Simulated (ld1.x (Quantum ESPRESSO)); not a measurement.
## Building the ultrasoft potential for protactinium (Pa) (PBE, scalar-relativistic).

ld1.x (Quantum ESPRESSO) 7.5 input, shortened:

```
&input
   title='Pa', zed=91., rel=1, dft='PBE', iswitch=3,
   config='[Rn] 5f2 6d1 7s2 7p0'
 /
 &inputp
   pseudotype=3, tm=.true., lloc=-1, rcloc=2.40,
   nlcc=.true.
 /
8
6S  1  0   2.00   0.00  2.80  3.10  0.0
7S  2  0   2.00   0.00  2.80  3.10  0.0
6P  2  1   6.00   0.00  2.40  2.80  0.0
7P  3  1   0.00   0.00  2.40  2.80  0.0
6D  3  2   1.00   0.00  3.75  3.95  0.0
6D  3  2   0.00   1.60  3.75  3.95  0.0
5F  4  3   2.00   0.00  1.60  2.10  0.0
5F  4  3   0.00   0.65  1.60  2.10  0.0
 &test
   configts(1)='5f2 6s2 6p6 6d1 7s2 7p0'
 /
```

All-electron outer shells of the reference configuration (PBE, scalar-relativistic, ld1.x):

```json
{"shell": "5p", "level (eV)": "-196.92", "outermost node (bohr)": "0.41", "outermost maximum (bohr)": "0.71"}
{"shell": "5d", "level (eV)": "-93.11", "outermost node (bohr)": "0.43", "outermost maximum (bohr)": "0.82"}
{"shell": "6s", "level (eV)": "-45.67", "outermost node (bohr)": "0.80", "outermost maximum (bohr)": "1.39"}
{"shell": "6p", "level (eV)": "-22.40", "outermost node (bohr)": "0.91", "outermost maximum (bohr)": "1.65"}
{"shell": "7s", "level (eV)": "-4.16", "outermost node (bohr)": "1.79", "outermost maximum (bohr)": "3.54"}
{"shell": "6d", "level (eV)": "-2.37", "outermost node (bohr)": "1.10", "outermost maximum (bohr)": "2.46"}
{"shell": "5f", "level (eV)": "-2.35", "outermost node (bohr)": "0.45", "outermost maximum (bohr)": "1.11"}
{"shell": "7p", "level (eV)": "-1.16", "outermost node (bohr)": "2.27", "outermost maximum (bohr)": "5.02"}
```

Calculated quality:

```
Configuration tests                       : test run stopped at test 1 of 7 (negative rho)
Lowest eigenvalue of the overlap operator : -0.09 (s channel); it is negative, so in a basis up to 400 Ry S is not positive definite and the file is unfit for use
```

A Bessel basis up to 400 Ry misses an occupied level by 0.30 Ry, so cutoffs and ghosts were not judged. Its overlap operator is not positive definite in a basis up to 400 Ry (lowest eigenvalue s -0.09), so the file is unfit for use: the generalised eigenproblem breaks down once the basis is large enough, and its test numbers describe a broken file. The potential misses its own reference levels by up to 1.6 eV, so it is not fit for use.

Generation and tests took about 1.7 s on one core of a shared server CPU.
